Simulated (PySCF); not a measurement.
Isomers of C3H14O2Si3, one GFN2-xTB conformer each. Single-point energies are computed at PBE0/pcSseg-1 (PySCF, gas phase, no added dispersion term), electronic only.

Question: Rank them by PBE0/pcSseg-1 energy, lowest first (kcal/mol).
A. `[CH3:1][O:2][CH2:3][O:4][SiH2:5][CH:6]([SiH3:7])[SiH3:8]` with C1–O2–C3–O4 -69°, O2–C3–O4–Si5 -50°, C3–O4–Si5–C6 -177°, O4–Si5–C6–Si7 -178°
B. `[CH3:1][CH2:2][O:3][Si@@H:4]([OH:5])[SiH2:6][SiH2:7][CH3:8]` with C1–C2–O3–Si4 170°, C2–O3–Si4–O5 -175°, O3–Si4–O5–H -39°, O3–Si4–Si6–Si7 -122°, Si4–Si6–Si7–C8 42°

Answer: B (0.0), A (41.0).

As drawn, the lower has an O–H bond and an Si–Si bond, which the higher lacks. GFN2-xTB itself gives, in the same order: 0.0, 22.9. Both levels put the same isomer lowest.

Which frontier levels, dipoles and rotational constants go with these structures?

| SMILES | HOMO (eV, PBE0/pcSseg-1) | LUMO (eV) | dipole (D) | A, B, C (MHz) |
| --- | --- | --- | --- | --- |
| CCO[Si@@H](O)[SiH2][SiH2]C | -7.57 | -0.44 | 1.88 | 1953, 524.3, 496.1 |
| COCO[SiH2]C([SiH3])[SiH3] | -8.11 | 0.27 | 1.54 | 2057, 557.7, 474.2 |

Run times: of two timed runs behind this (PBE0/pcSseg-1 NMR shielding; inputs of 22 atoms), the shorter needed 88 s of wall time and the longer 1.8 min, on one thread of Arm Neoverse N1 or Intel Xeon at 2.7 GHz. The hosts were shared, so the times are rough.
